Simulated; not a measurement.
Coupled-cluster diagnostics for Cu(AsH3)(CN) (CH₃AsCuN).

Geometry of the singlet (B3LYP-D4/def2-SVP):

```xyz
7

Cu   -0.137    0.824    0.450
As    0.199   -1.175   -0.693
H     1.075   -1.211   -1.926
H    -0.986   -1.922   -1.265
H     0.834   -2.337    0.039
C    -0.408    2.416    1.401
N    -0.578    3.405    1.995
```

Correlated methods freeze 20 core orbitals; core or outer-core shells of As are correlated, in sets that lack core-valence functions.

Estimate the CCSD(T) correlation energy, the shares of MP2 and (T), T1 and the reference's ⟨S²⟩ for: charge 0, singlet, own geometry in def2-TZVP; and the rough time on 4 threads of Arm Neoverse V2 on a shared host.


| state | basis | correlation (eV) | MP2 share (%) | (T) share (%) | T1 | ⟨S²⟩ (pure) | wall time |
| --- | --- | --- | --- | --- | --- | --- | --- |
| charge 0, singlet, own geometry | def2-TZVP | -28.920 | 100.5 | 4.4 | 0.021 | 0.00 (0.00) | 50 s |
Customary marks for T1 are 0.02 (closed shells), 0.045 (open shells) and about 0.05 (3d metals). T1 exceeds 0.02 in 1 of 1 rows and 0.045 in 0; the higher it lies, the less the single-reference result can be trusted.
